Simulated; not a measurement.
Reactions of C2H8SSi2 (`[SiH3]C[SiH2]C=S`).

Gas-phase electronic energies from the program, PBE0-D4/def2-TZVP geometries. CCSD(T)/CBS adds triple-zeta CCSD(T) − MP2 to the extrapolated MP2 energy (def2 sets, frozen cores). This one scheme is used for every species. DFT in def2-TZVPP. def2 core potentials past Kr. For Br, Ge, I outer-core shells are correlated without core-valence functions, which leaves a few kJ/mol of doubt a bond. Scalar relativity is left out up to krypton. One conformer a species, not always the lowest.

| reaction | r2SCAN-D4 (kJ/mol) |
| --- | --- |
| `[SiH3]C[SiH2]C=S` → `C[SiH]([SiH3])C=S` | -8 |
| `[SiH3]C[SiH2]C=S` + HBr → `[SiH3]C[SiH2]Br` + `C=S` | -94 |
| `[SiH3]C[SiH2]C=S` + `C=C(F)CF` → `F[SiH2]C[SiH3]` + `C=C(C=S)CF` | -217 |
| `[SiH3]C[SiH2]C=S` + H₂ → `[SiH3]C=S` + `C[SiH3]` | -7 |
| `[SiH3]C[SiH2]C=S` + `N=CI` → `[SiH3]C[SiH2]I` + `N=CC=S` | -121 |
| `[SiH3]C[SiH2]C=S` → `[SiH3][SiH]1CCS1` | -91 |
| `[SiH3]C[SiH2]C=S` + `[OH][GeH2][Br]` → `S=C[SiH2]Br` + `[OH][GeH2][CH2][SiH3]` | 13 |
| `[SiH3]C[SiH2]C=S` + `[SiH3][AlH][SH]` → `S=C[SiH2]S` + `[SiH3][CH2][AlH][SiH3]` | 65 |
| `[SiH3]C[SiH2]C=S` + NH₃ → `N[SiH2]C=S` + `C[SiH3]` | -45 |
| `[SiH3]C[SiH2]C=S` → `C=C[SiH2][SiH2]S` | -72 |

(1) Give the CCSD(T)/CBS values in the same order. (Estimate.)

Largest T1 diagnostic: 0.016, for `C=S`.

Results:

(1) The program gave: 1, -96, -219, -8, -124, -80, 3, 65, -41, -64 kJ/mol.

Wall times of runs on species here (2 to 13 atoms): PBE0-D4/def2-TZVPP single point (24 runs), 0.05 to 6 s each; r2SCAN-D4/def2-TZVPP single point (24 runs), 0.2 to 9.5 s each; PBE0-D4/def2-TZVP vibrational analysis (15 runs), 0.15 s to 4.1 min each; CCSD(T)/def2-TZVPP single point (24 runs), 0.1 s to 5 min each. They ran on 2 to 4 threads of various AMD EPYC and Arm Neoverse processors (where recorded). Some hosts were shared, and the program was a development build.
